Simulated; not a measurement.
Values are calculated unless marked as measured or tabulated.
Bh86+, 21 electrons, occupied as [Ar] 3d3.

Code: a radial shooting solver on a logarithmic mesh with Libxc functionals. Model: Dirac Kohn-Sham, PBE, spin-unpolarised, spherical densities, finite nucleus; open shells are shared between the two j in proportion to 2j + 1; Fermi nuclear charge, rms radius 5.97 fm (estimated from 0.836 A^(1/3) + 0.57 fm).

Energy parts (hartree):
part                       energy
total                 -32309.9991
kinetic                46729.5926
electron-nucleus      -81750.4526
Hartree                 3050.1472
exchange-correlation    -339.2864

Orbitals (lengths in bohr, moments of r in powers of bohr; <r^-3> diverges for s and p1/2):
orbital  occ.  eigenvalue (hartree)  <1/r>  <r^-3>      <r>       <r^4>
1s1/2       2             -6510.667  166.2       -  0.01070   8.326e-08
2s1/2       2             -1519.242  44.04       -  0.04371  0.00001006
2p1/2       2             -1487.248  44.31       -  0.03435   5.365e-06
2p3/2       4             -1175.345  27.41   63070  0.04664  0.00001378
3s1/2       2             -581.9186  16.38       -   0.1112   0.0003088
3p1/2       2             -568.7731  16.36       -   0.1027   0.0002468
3p3/2       4             -486.2970  11.75   18880   0.1221   0.0004614
3d3/2     1.2             -468.6794  11.59    3467   0.1034   0.0002624
3d5/2     1.8             -452.9407  10.84    2408   0.1089   0.0003092
4s1/2       0             -299.9483  8.093       -   0.2149    0.003816
4p1/2       0             -294.1708  8.063       -   0.2079    0.003474
4p3/2       0             -262.5946  6.322    7646   0.2343    0.005480

The highest occupied level is 3d5/2 at -12325.1 eV. For comparison, the ionisation energy in NIST's Atomic Spectra Database is 12830 eV (theoretical). In exact Kohn-Sham theory the highest level is minus the ionisation energy, but local and semilocal functionals leave it too shallow, through self-interaction and a potential that decays too fast; potentials with the right tail come closer. The density falls to 0.001 e/bohr^3 at r = 0.41 bohr. The electron density at the nucleus is 2.219e+07 e/bohr^3.

Beside tabulated values, note that spin-unpolarised runs miss the spin-polarisation part of the exchange energy of open shells.

Cost: the calculation behind this took 0.08 s (wall time) on one thread (processor not recorded).
